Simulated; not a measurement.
All-electron atom: Al4+ in [He] 2s2 2p5. Method: scalar-relativistic Kohn-Sham, PBE, spin-unpolarised, spherical densities, finite nucleus; Fermi nuclear charge, rms radius 3.061 fm; computed with a radial shooting solver on a logarithmic mesh with Libxc functionals.

Unscreened Slater integrals over Kohn-Sham orbitals (eV).

F0(2p,2p): 44.137
F2(2p,2p): 20.363
F0(2p,2s): 42.162
G1(2p,2s): 25.185
F0(2p,1s): 61.957
G1(2p,1s): 8.4765
F0(2s,2s): 40.871
F0(2s,1s): 57.719
G0(2s,1s): 4.6941
F0(1s,1s): 213.28

Derived for the open shells (J is the average intra-shell exchange parameter used in DFT+U). 2p: J = F2/5 = 4.073 eV.

Cost: the calculation behind this took 0.03 s of wall time on one thread (processor not recorded).
